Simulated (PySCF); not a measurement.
Compound: trans-PdMe(PF3)2(CN), C₂H₃F₆NP₂Pd (singlet state).
Bonds: Pd1–C2, Pd1–P6, Pd1–C10, Pd1–P12, P6–F7, P6–F8, P6–F9, C10–N11, P12–F13, P12–F14, P12–F15. Hydrogens: H3, H4, H5 on C2.

Computed with PBE0-D3(BJ)/def2-SVP geometry optimisation, gas phase, def2 core potentials past Kr (PySCF).

Task: Give the optimised bond lengths and angles.

Result: 
| bond | length (Å) |
| --- | --- |
| Pd1–C2 | 2.101 |
| Pd1–P6, Pd1–P12 | 2.226 |
| Pd1–C10 | 2.019 |
| C2–H3, C2–H4, C2–H5 | 1.100 |
| P6–F7, P12–F13 | 1.575 |
| P6–F8 and 3 like bonds | 1.569 |
| C10–N11 | 1.164 |

Bonds in one row agree within 0.01 Å and their mean is given. A selection of angles:
| angle | degrees |
| --- | --- |
| C2–Pd1–P6 | 88.4 |
| C2–Pd1–C10 | 179.6 |
| P6–Pd1–C10 | 91.7 |
| P6–Pd1–P12 | 175.8 |
| Pd1–P6–F7 | 118.8 |
| Pd1–P6–F8 | 116.1 |
| F7–P6–F8 | 99.5 |
| Pd1–C10–N11 | 179.7 |

Dihedral angles: C2–Pd1–P6–F7 34° (synclinal); C2–Pd1–P12–F13 -37° (synclinal). The mirror-image conformer, all signs reversed, is as good.

The 2 C–Pd bonds span 2.019 Å (Pd1–C10) to 2.101 Å (Pd1–C2), a spread of 0.082 Å. Of the pairs four or more bonds apart, H4···F13 is among the closest relative to their van der Waals radii: 2.73 Å, 102 % of the sum of Bondi's values. Pd1 (palladium bonded to 2 C and 2 P) is square planar (angles from 87.6° to 179.6°). P6 (phosphorus bonded to 3 F and Pd) is distorted tetrahedral (angles from 98.8° to 119.8°).

Point group: near Cs, missed by 0.11 Å at most; the miss may be what the optimiser left on a soft mode. No PBE0-D3(BJ)/def2-SVP frequencies stand behind this structure, so it isn't proved a minimum.

The run took 7.1 min on one thread, Arm Neoverse V2 (aarch64), shared host with 96 logical CPUs at a one-minute load of 47, and the process peaked at 1.3 GiB of memory. This is the geometry optimisation.
